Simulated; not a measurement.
The numbers below are computed, except where a source is named.
Question: Md XIV, 88 electrons, occupied as [Hg] 5f6 6p2 (the NIST ground configuration). Code: a radial shooting solver on a logarithmic mesh with Libxc functionals. Model: Dirac Kohn-Sham, relativistic LDA (MacDonald-Vosko exchange, VWN5 correlation), spin-unpolarised, spherical densities, finite nucleus; open shells fill j = l - 1/2 first; Fermi nuclear charge, rms radius 5.89 fm (estimated from 0.836 A^(1/3) + 0.57 fm). Some entries of the table are withheld. Estimate them.

orbital  occ.  eigenvalue (eV)  <r^2> (bohr^2)  <1/r> (bohr^-1)
1s1/2       2        -144791.4       0.0002012            145.4
2s1/2       2        -28270.76        0.002912              (1)
2p1/2       2        -27405.03        0.001957              (2)
2p3/2       4        -21354.95        0.003109              (3)
3s1/2       2        -7530.248         0.01891            13.54
3p1/2       2              (4)         0.01677              (5)
3p3/2       4              (6)         0.02276              (7)
3d3/2       4        -5058.612         0.01685            10.09
3d5/2       6        -4783.978         0.01841            9.492
4s1/2       2        -2195.230         0.08589            5.819
4p1/2       2        -2005.108         0.08447            5.717
4p3/2       4        -1613.927          0.1099            4.583
4d3/2       4        -1313.920          0.1064            4.418
4d5/2       6        -1244.343          0.1141            4.207
4f5/2       6        -847.2042          0.1021            3.978
4f7/2       8        -827.6252          0.1056            3.898
5s1/2       2        -689.7226          0.3442            2.671
5p1/2       2              (8)             (9)            2.565
5p3/2       4             (10)            (11)            2.137
5d3/2       4        -385.8938          0.5440            1.942
5d5/2       6        -369.5882          0.5814            1.861
6s1/2       2        -272.2092           1.322            1.264
6p1/2       2        -242.6957           1.475            1.188
5f5/2       6        -231.8261          0.8243            1.520
5f7/2       0        -228.5963          0.8489            1.493
6p3/2       0        -215.1642           1.829            1.035

Answer: 
(1) 2s1/2 <1/r> (bohr^-1): 37.64
(2) 2p1/2 <1/r> (bohr^-1): 37.68
(3) 2p3/2 <1/r> (bohr^-1): 25.33
(4) 3p1/2 eigenvalue (eV): -7124.768
(5) 3p1/2 <1/r> (bohr^-1): 13.47
(6) 3p3/2 eigenvalue (eV): -5694.739
(7) 3p3/2 <1/r> (bohr^-1): 10.18
(8) 5p1/2 eigenvalue (eV): -609.7514
(9) 5p1/2 <r^2> (bohr^2): 0.3638
(10) 5p3/2 eigenvalue (eV): -504.5081
(11) 5p3/2 <r^2> (bohr^2): 0.4681

Cost: the run behind this took 0.16 s of wall time on one thread (processor not recorded).
